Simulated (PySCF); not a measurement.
Level of theory: core-valence-separated Tamm–Dancoff BHandHLYP/aug-pcX-1 (pcseg-1 on H) in PySCF, non-relativistic, gas phase, PBE0-D3(BJ)/def2-SVP geometry. Absolute energies from this functional tend to lie a few eV below measured edges; no shift was applied.

Main lines of an unknown, eV (oscillator strength): C K: 285.5 (0.071), 286.0 (0.068), 286.7 (0.049), 287.5 (0.029), 287.7 (0.012); O K: 534.3 (0.013), 534.8 (0.017), 535.1 (0.022), 536.1 (0.019), 536.4 (0.003). Listed: the first five lines at most of each edge with a tenth or more of its strongest line's intensity; roots within 0.03 eV on the same or equivalent atoms are summed. Only the lowest roots were sought, and the top ones are left out.

Problem. Which candidate gives them?
A. `C=COC=C(F)F`
B. `COC1=C(F)[C@@H]1F`

Solution. B. 

- `COC1=C(F)[C@@H]1F`: C K: 285.5 (0.071), 286.0 (0.068), 286.7 (0.049), 287.5 (0.029), 287.7 (0.012); O K: 534.3 (0.013), 534.8 (0.017), 535.1 (0.022), 536.1 (0.019), 536.4 (0.003). First C line listed at 285.5 eV, hole on the vinylic carbon bearing oxygen (1s→π*); first O line listed at 534.3 eV, hole on the ether oxygen.
- `C=COC=C(F)F`: C K: 283.0 (0.054), 284.4 (0.071), 285.0 (0.060), 285.7 (0.010), 286.0 (0.022); O K: 534.2 (0.016), 534.7 (0.017), 534.9 (0.003), 535.7 (0.009), 536.4 (0.002). First C line listed at 283.0 eV, hole on the terminal =CH2 carbon (1s→π*); first O line listed at 534.2 eV, hole on the ether oxygen.

One conformer each; other structures than these candidates weren't tested.

Conformer computed: `[CH3:1][O:2][C:3]1=[C:4]([F:5])[C@@H:6]1[F:7]`: C1–O2–C3–C4 -179°.

Run times: of two timed runs behind this (inputs of 11 atoms), the shorter took 43 s of wall time and the longer 49 s, on one thread of Arm Neoverse N1 (where recorded). Some hosts were shared with other jobs, which can slow a run.
